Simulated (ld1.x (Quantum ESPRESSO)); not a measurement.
Th (Z = 90) TM: all-electron and pseudo phase curves

- Element: thorium
- Generator: ld1.x (Quantum ESPRESSO) 7.5
- Type: norm-conserving Troullier–Martins (Kleinman–Bylander form)
- Functional: PBE
- Relativity: scalar-relativistic
- Frozen core: [Rn]
- Valence charge: 4
- Reference configuration: 5f0 6d2 7s2 7p0
- Partial waves: 7p (bound, empty): rc 3.45 bohr; 6d (bound): rc 3.15 bohr; 5f (bound, empty): rc 2.00 bohr; 7s (bound): rc 2.95 bohr
- Local potential: the s channel
- Core correction: none

The phase is arctan(r·u′/u) with u = r·R(r), unwrapped; energies in Ry, scanned from -2 to 5 Ry. A pole is an energy at which the radial function vanishes at the test radius. The pseudo phase is shifted by a multiple of π to meet the all-electron one at the reference energy, and phase errors are pseudo minus all-electron; the curves can meet again beyond the range given. Levels narrower than the energy grid can be missing from the lists of poles.

| channel | radius (bohr) | reference energy (Ry) | poles, all-electron | poles, pseudo | unbroken range about the reference energy with phases within 0.05 rad | phase error 1 Ry above the reference energy (rad) |
| --- | --- | --- | --- | --- | --- | --- |
| s | 3.74 | -0.32 | 0.89 | 0.60, 2.04 | below 0.5 | -0.075 |
| p | 3.74 | -0.09 | -1.66, 2.03 | 1.40 | -1.3 to 0.2 | -0.123 |
| d | 3.74 | -0.23 | 0.20, 3.87 | 0.21, 4.62 | below 1.1 | +0.018 |
| f | 3.74 | -0.28 | -0.23, 2.40 | -0.23, 3.81 | below 0.3 | +0.244 |

Phases in the d channel:

```tsv
E (Ry)	all-electron	pseudo
-2.00	1.366	1.367
-1.76	1.349	1.350
-1.52	1.327	1.327
-1.28	1.295	1.296
-1.04	1.245	1.247
-0.80	1.153	1.156
-0.56	0.911	0.915
-0.32	-0.264	-0.262
-0.08	-1.319	-1.317
0.16	-1.548	-1.544
0.40	-1.651	-1.643
0.64	-1.726	-1.712
0.88	-1.802	-1.778
1.12	-1.902	-1.855
1.36	-2.077	-1.969
1.60	-2.490	-2.176
1.84	-3.442	-2.651
2.08	-4.124	-3.533
2.32	-4.380	-4.105
2.56	-4.500	-4.345
2.80	-4.570	-4.465
3.04	-4.617	-4.536
3.28	-4.652	-4.584
3.52	-4.680	-4.619
3.76	-4.703	-4.646
4.00	-4.724	-4.668
4.24	-4.744	-4.687
4.48	-4.764	-4.703
4.72	-4.785	-4.719
4.96	-4.810	-4.733
```

Timing: the calculation behind this needed 2.3 s of wall time on one thread (processor not recorded).
